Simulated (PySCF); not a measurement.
Compound: C2H4NO3S (charge -1).
SMILES: `[H]/N=C\CS(=O)(=O)[O-]`

The closed-shell SCF was solved with PySCF and density fitting under several settings on one GFN2-xTB geometry (grid level 2 and gas phase unless stated).

```csv
settings,basis functions,SCF cycles,E (Eh),HOMO (eV),LUMO (eV)
PBE0/pcSseg-1,146,14,-756.6494,-2.33,3.72
"X3LYP/aug-cc-pVDZ, IEF-PCM water",201,14,-757.2067,-7.16,-0.62
PBE0/3-21G,75,14,-752.5301,-1.69,4.21
"X3LYP/cc-pVDZ, grid level 3, fitting basis def2-universal-jkfit",122,11,-757.0378,-1.56,4.05
LC-wPBE/pcSseg-1,146,14,-756.8486,-5.08,6.03
```

**Question.** Estimate the rows for these settings: (1) WP04/pcSseg-1; (2) PBE0/6-31G.

**Answer.** 
| settings | basis functions | SCF cycles | E (Eh) | HOMO (eV) | LUMO (eV) |
| --- | --- | --- | --- | --- | --- |
| WP04/pcSseg-1 | 146 | 16 | -768.4044 | -3.43 | 1.45 |
| PBE0/6-31G | 75 | 15 | -756.2996 | -2.60 | 3.55 |

**Question.** Over all rows, what range does the HOMO–LUMO gap span?

**Answer.** From 4.88 eV (WP04/pcSseg-1) to 11.11 eV (LC-wPBE/pcSseg-1). The functional of the narrowest has 12 % exact exchange, that of the widest range-separated exact exchange.

**Question.** Compare two rows with the functional PBE0: PBE0/pcSseg-1 and PBE0/3-21G. Which energy is lower, and by how much?

**Answer.** PBE0/pcSseg-1 (146 functions) lies 4.1193 Eh or 2585 kcal/mol below PBE0/3-21G (75 functions).

Cycle counts include a coarse-grid stage where the run had one. WP04 was designed for NMR shieldings or shifts; total energies of different functionals aren't comparable. One conformer (not necessarily the lowest) at the GFN2-xTB geometry, without vibrations or thermal averaging.

The values belong to the conformer `[H]/[N:1]=[CH:2]\[CH2:3][S:4](=[O:5])(=[O:6])[O-:7]`: N1–C2–C3–S4 82°, C2–C3–S4–O5 54°.

Wall time of the runs with 11 atoms in the input: PBE0/3-21G NMR shielding, 5.8 s; PBE0/6-31G indirect spin-spin coupling, 5.9 s; WP04/pcSseg-1 NMR shielding, 12 s; PBE0/pcSseg-1 NMR shielding, 14 s; X3LYP/cc-pVDZ NMR shielding, 16 s; X3LYP/aug-cc-pVDZ indirect spin-spin coupling, 23 s; LC-wPBE/pcSseg-1 NMR shielding, 24 s. They ran on one thread of Intel Xeon Platinum 8375C. This isn't a like-for-like benchmark. The hosts were shared with other jobs.
